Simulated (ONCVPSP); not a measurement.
## Which change was made? (Np, ONCV)

ONCVPSP 4.0.1 input, shortened (lines: element, Z, core and valence counts, functional; n l f; lmax; l rc ep ncon nbas qcut; lloc lpopt rc5 dvloc0; l nproj debl; icmod fcfact rcfact), PBE, scalar-relativistic:

```
  Np 93.00   13    5        4      upf
    1    0    2.00
    2    0    2.00
    2    1    6.00
    3    0    2.00
    3    1    6.00
    3    2   10.00
    4    0    2.00
    4    1    6.00
    4    2   10.00
    4    3   14.00
    5    0    2.00
    5    1    6.00
    5    2   10.00
    5    3    4.00
    6    0    2.00
    6    1    6.00
    6    2    1.00
    7    0    1.50
    3
    0    2.20    0.00    4    7    6.40
    1    2.10    0.00    4    8    3.90
    2    4.00    0.00    4    9    4.50
    3    1.15    0.00    4    8   10.00
    4    2    0.80    0.00
    0    2    0.50
    1    2    3.90
    2    2    2.10
    3    3    1.60
    0    0.00    0.00
```

Cutoffs, loose and tight: the cutoffs (Ha) at which the residual kinetic energy of the hardest occupied pseudo-wave falls to 1 and 0.1 mHa per electron. They do not see the model core or the augmentation charge, which bear on the density cutoff. Test errors are all-electron minus pseudo excitation energies from the reference, over the configurations 5f4 6s2 6p6 6d1 7s2; 5f4 6s2 6p6 6d1 7s1; 5f4 6s2 6p6 6d1 7s0; 5f4 6s2 6p6 6d1 7s0 7p2; variants that change the core or the reference have their own tests.

The base gives: outcome: generated; cutoff, loose: 79 Ha; cutoff, tight: 193 Ha; bound ghosts: s, p, f; GHOST(+) flags above zero: d, f; largest test error (meV): -8.6.

(1) After one change the result is: outcome: generated; cutoff, loose: 79 Ha; cutoff, tight: 193 Ha; bound ghosts: s, p, f; GHOST(+) flags above zero: d, f; largest test error (meV): +45. Which change was it?
A. p: rc 1.42
B. p: rc 2.54
C. p: rc 2.88

Results:

(1) C. The others give: p: rc 1.42 → outcome: generated; cutoff, loose: 79 Ha; cutoff, tight: 193 Ha; bound ghosts: s, f, p; GHOST(+) flags above zero: d, f; largest test error (meV): -66 | p: rc 2.54 → outcome: generated; cutoff, loose: 79 Ha; cutoff, tight: 193 Ha; bound ghosts: s, p, f; GHOST(+) flags above zero: d, f; largest test error (meV): +11.

Time and hardware: 4 timed runs behind this took 11 to 12 s of wall time each, on one thread (processor not recorded).
